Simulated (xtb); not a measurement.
C₃H₅B, SMILES C#CBC. All values are semi-empirical tight-binding results from xtb (GFN2-xTB unless named), good for trends rather than for accurate numbers. Coordinates come from a GFN2-xTB optimisation.

Question: Estimate the properties. (The exact figures need the calculation; the answer reports its results.)

Answer: 
```
Property                                         Value
---------------------------------------  -------------
orbital gap                                    3.66 eV
dipole moment                                   0.49 D
zero-point energy                        41.6 kcal/mol
G − E(el) at 298.15 K (modified RRHO)    24.1 kcal/mol
static polarisability (D4 model)            45.9 bohr³
solvation energy, GFN2-xTB/ALPB(water)   -1.2 kcal/mol
solvation energy, GFN2-xTB/ALPB(hexane)  -3.5 kcal/mol
```

Computed IR lines (harmonic; lines under 4 % of the strongest left out, lines within 3 cm⁻¹ merged):
ν (cm⁻¹): 593 (w), 655 (w), 779 (w), 824 (vs), 927 (w), 1008 (m), 1185 (vs), 1377 (w), 2192 (m), 2616 (s), 2988 (w), 3021 (m), 3040 (m) (against the strongest line: vs over 80 %, s over 45 %, m over 15 %, w over 4 %, vw less)
